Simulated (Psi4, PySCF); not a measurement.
C2H8ClGaO (SMILES O.[CH3][Ga]([CH3])[Cl]), singlet, geometry from GFN2-xTB (such geometries of metal compounds can be far from the true shape) (in this run its highest filled SCF level lies above zero, so its values depend strongly on the basis, on diffuse functions most of all), atoms displaced at random by about 0.03 Å a coordinate. Base run: TPSS/STO-3G, gradient run with PySCF.

The PySCF input:
```python
from pyscf import gto, scf, dft

mol = gto.M(
    atom='''
Ga    0.04896362    0.26558101    0.24500256
Cl    1.02309902   -0.58252599   -1.47441266
C     0.82924343   -0.38722582    2.02118388
H     1.18419766   -1.43301124    1.89053497
H     0.02417738   -0.40981227    2.77084634
H     1.66627381    0.23637772    2.36874808
C    -0.99638748    1.90269519   -0.14880916
H    -1.80984953    2.01038314    0.56974166
H    -1.43764113    2.02954146   -1.15474137
H    -0.42054802    2.81137371   -0.01484128
O    -1.74221645   -1.17341856    0.06091806
H    -2.06022714   -1.04450925   -0.72820848
H    -1.36560844   -2.13015300    0.23461228
''',
    basis='sto-3g',
    verbose=4,
)

mf = dft.RKS(mol)
mf.xc = 'tpss'
mf.kernel()
g = mf.nuc_grad_method()
grad = g.kernel()
```

Programs used: Psi4, PySCF; a row that names a program was run with it.

The coordinate followed is y of atom 10.

Each row names what was changed in the base input (with any setting that the change needs).

```json
[
 {"change": "base", "dE/dx (Eh/bohr)": "-0.008743", "net force (Eh/bohr)": "0.000235"},
 {"change": "density fitting = on; auxbasis_response = off", "dE/dx (Eh/bohr)": "-0.008798", "net force (Eh/bohr)": "0.004729"},
 {"change": "code = psi4", "dE/dx (Eh/bohr)": "-0.008752", "net force (Eh/bohr)": "0.000206"},
 {"change": "finite difference step (bohr) = 1e-4; conv_tol = 1e-11", "dE/dx (Eh/bohr)": "-0.008741", "net force (Eh/bohr)": "-"},
 {"change": "finite difference step (bohr) = 1e-3; conv_tol = 1e-11", "dE/dx (Eh/bohr)": "-0.008741", "net force (Eh/bohr)": "-"},
 {"change": "conv_tol = 1e-11", "dE/dx (Eh/bohr)": "-0.008742", "net force (Eh/bohr)": "0.000235"},
 {"change": "finite difference step (bohr) = 0.05; conv_tol = 1e-11", "dE/dx (Eh/bohr)": "-0.008985", "net force (Eh/bohr)": "-"},
 {"change": "conv_tol = 1e-6", "dE/dx (Eh/bohr)": "-0.008738", "net force (Eh/bohr)": "0.000235"},
 {"change": "density fitting = on", "dE/dx (Eh/bohr)": "-0.008752", "net force (Eh/bohr)": "0.000235"},
 {"change": "grid_response = on", "dE/dx (Eh/bohr)": "-0.008742", "net force (Eh/bohr)": "0.000000"},
 {"change": "grids.level = 1; grid_response = on", "dE/dx (Eh/bohr)": "-0.008754", "net force (Eh/bohr)": "0.000000"},
 {"change": "conv_tol = 1e-4", "dE/dx (Eh/bohr)": "-0.008752", "net force (Eh/bohr)": "0.000235"}
]
```

The net force is zero for an exact gradient.
